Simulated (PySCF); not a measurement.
This PySCF input asks for the NMR shieldings of `Cc1nnc(C2CC2)[n]1[GeH3]`, C$_{6}$H$_{11}$GeN$_{3}$; the geometry comes from GFN2-xTB.

```python
import basis_set_exchange as bse
import numpy as np
from pyscf import gto, dft
from pyscf.prop import nmr

atoms = """
C     3.120077   -0.773583   -0.150105
C     1.646040   -0.912651   -0.193013
N     0.991258   -2.009502   -0.397340
N    -0.326097   -1.720056   -0.376020
C    -0.454734   -0.445875   -0.161225
C    -1.724178    0.273526   -0.078962
C    -2.816610   -0.297378    0.789992
C    -2.940857   -0.362572   -0.693471
N     0.781739    0.151683   -0.023063
Ge    1.248496    1.895547    0.319774
H     3.452278   -0.537434    0.862120
H     3.443407    0.025152   -0.820027
H     3.568561   -1.712521   -0.460094
H    -1.630363    1.353776   -0.134130
H    -3.439813    0.393695    1.337261
H    -2.592270   -1.212214    1.315217
H    -2.788919   -1.319523   -1.166355
H    -3.653571    0.281405   -1.185798
H     2.449483    1.850471    1.202761
H     1.558978    2.544670   -0.991605
H     0.098174    2.550326    1.003609
"""
names = dict.fromkeys(["C", "N", "Ge", "H"], "pcSseg-1")
basis = {el: gto.basis.parse(bse.get_basis(n, elements=[el], fmt="nwchem")) for el, n in names.items()}
mol = gto.M(atom=atoms, basis=basis, charge=0, verbose=0)
mf = dft.RKS(mol, xc="PBE0")
mf.grids.level = 2
mf.grids.alignment = dft.numint.BLKSIZE   # the property module wants whole blocks of grid points
mf.conv_tol = 1e-9
mf.kernel()

calc = nmr.RKS(mf)   # GIAO
C = mf.mo_coeff
Co = C[:, mf.mo_occ > 0]
resp = mf.gen_response(singlet=True, hermi=2)
def vind(x):   # induced exchange potential for any number of trial vectors
    d = np.einsum("pi,xij,qj->xpq", C, 2 * x.reshape(-1, C.shape[1], Co.shape[1]), Co, optimize=True)
    return np.einsum("xpq,pi,qj->xij", resp(d - d.transpose(0, 2, 1)), C, Co, optimize=True).ravel()
mo1, _ = nmr.rhf.solve_mo1(calc, with_cphf=vind)
sigma = calc.kernel(mo1)
for i, s in enumerate(sigma):   # ppm
    print("%2d %-2s %9.2f" % (i, mol.atom_pure_symbol(i), np.trace(s) / 3))
```

Question: Give the expected output.

Answer: 
```
 0 C     171.52
 1 C      32.69
 2 N     -90.01
 3 N     -77.22
 4 C      22.77
 5 C     176.32
 6 C     172.32
 7 C     176.23
 8 N      94.00
 9 Ge   1508.86
10 H      29.31
11 H      29.60
12 H      28.69
13 H      30.20
14 H      30.78
15 H      30.76
16 H      29.93
17 H      30.71
18 H      26.87
19 H      26.91
20 H      26.73
```

These numbers come from an equivalent density-fitted implementation of the same equations, which agrees with the script to about 0.01 ppm for H and up to a few tenths of a ppm for heavy atoms, so last digits may differ.

Relativistic effects, spin–orbit coupling among them, are left out; they matter for Ge and for the light atoms bonded to it.

Size and cost of the density-fitted run: 249 basis functions, about 3 core-minutes.
